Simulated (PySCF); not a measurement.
Isomers of C8H5NO2RuS (singlet state), from PBE0-D3(BJ)/def2-SVP geometry optimisation, gas phase, def2 core potentials past Kr (PySCF 2.14.0). One conformer each, no zero-point energy, no frequencies.

Question: Which is lower in electronic energy at this level?
A. `[O+]#[C-]->[Ru+]1234(<-[C-]#[O+])([N]=C=S)<-[cH]5[cH]->1[cH]->2[cH-]->3[cH]->45`: A = 895.9, B = 416.0, C = 395.0 MHz, dipole 8.85 D
B. `N#C[S][Ru+]1234(<-[C-]#[O+])(<-[C-]#[O+])<-[cH]5[cH]->1[cH]->2[cH-]->3[cH]->45` (RuCp(CO)2(SCN)): A = 772.0, B = 636.2, C = 528.2 MHz, dipole 6.76 D

Answer: B. That is `N#C[S][Ru+]1234(<-[C-]#[O+])(<-[C-]#[O+])<-[cH]5[cH]->1[cH]->2[cH-]->3[cH]->45` (RuCp(CO)2(SCN)), 2.9 kcal/mol below the other.

```csv
SMILES,mapped SMILES,E (Eh),relative (kcal/mol),relative (kJ/mol),dipole (D)
N#C[S][Ru+]1234(<-[C-]#[O+])(<-[C-]#[O+])<-[cH]5[cH]->1[cH]->2[cH-]->3[cH]->45,–,-1005.02952,0.0,0.0,6.76
[O+]#[C-]->[Ru+]1234(<-[C-]#[O+])([N]=C=S)<-[cH]5[cH]->1[cH]->2[cH-]->3[cH]->45,–,-1005.02486,2.9,12.2,8.85
```

Run times: of two timed runs behind this (PBE0-D3(BJ)/def2-SVP geometry optimisation; inputs of 18 atoms), the shorter needed 28 min of wall time and the longer 38 min, on one thread of AMD EPYC or Intel Xeon at 2.5 GHz. The hosts were shared with other jobs, which can slow a run.
